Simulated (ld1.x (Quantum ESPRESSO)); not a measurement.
# Pseudopotential generation for einsteinium (Es): PAW, PBE, scalar-relativistic.

```json
{
  "Element": "Es",
  "Generator": "ld1.x (Quantum ESPRESSO) 7.5",
  "Type": "PAW",
  "Functional": "PBE",
  "Relativity": "scalar-relativistic",
  "Frozen core": "[Rn] 5f10",
  "Valence charge": "3",
  "Reference configuration": "6d1 7s2 7p0",
  "Partial waves": "7s (bound): rcut 2.95, rcutus 3.45 bohr; 7s channel at 0.1 Ry: rcut 2.95, rcutus 3.45 bohr; 7p (bound, empty): rcut 3.70, rcutus 4.20 bohr; 7p channel at 1.7 Ry: rcut 3.70, rcutus 4.20 bohr; 6d (bound): rcut 3.25, rcutus 4.30 bohr; 6d channel at 0.2 Ry: rcut 3.25, rcutus 4.30 bohr",
  "Local potential": "all-electron potential smoothed inside 3.15 bohr (lloc = -1)",
  "Core correction": "a·sin(br)/r model core inside 2.85 bohr",
  "Augmentation charge": "PSQ, inside the norm-conserving radii"
}
```

All-electron outer shells of the reference configuration (PBE, scalar-relativistic, ld1.x):

```csv
shell,level (eV),outermost node (bohr),outermost maximum (bohr)
6p,-27.66,0.77,1.41
5f,-9.04,0.38,0.84
7s,-4.78,1.51,3.10
6d,-1.71,0.92,2.18
7p,-1.10,1.97,4.68
```

Question: Estimate the cutoffs (Ry, on a coarse ladder) from which the occupation-weighted sum of valence levels, in a spherical-Bessel basis at the reference potential, stays within 10 and 1 mRy of its value at 400 Ry.

Answer: 6 Ry and 6 Ry.

Question: What does a ghost test show?

Answer: No extra level below or beside the all-electron valence levels (s, p, d, f tested). The logarithmic derivative shows an extra or strongly shifted pseudo pole above the reference energy (s near 1.64 Ry).

Question: Is the overlap operator S = 1 + Σ q|β⟩⟨β| positive definite (Bessel basis up to 400 Ry)?

Answer: Yes: its lowest eigenvalue is 0.34 (s channel).

Question: Tests: 6d1 7s1 7p0; 6d1 7s0 7p0; 6d1 7s1.5 7p0; 6d1 7s0 7p1; 6d2 7s0 7p0; 6d1 7s0 7p2; 6d0 7s2 7p1. Which has the largest error in its energy relative to the reference configuration, and how large is it?

Answer: 6d1 7s0 7p0, with -116 meV (all-electron minus pseudo) on +20.88 eV.

Timing: the run behind this took 2.7 s on one thread (processor not recorded).
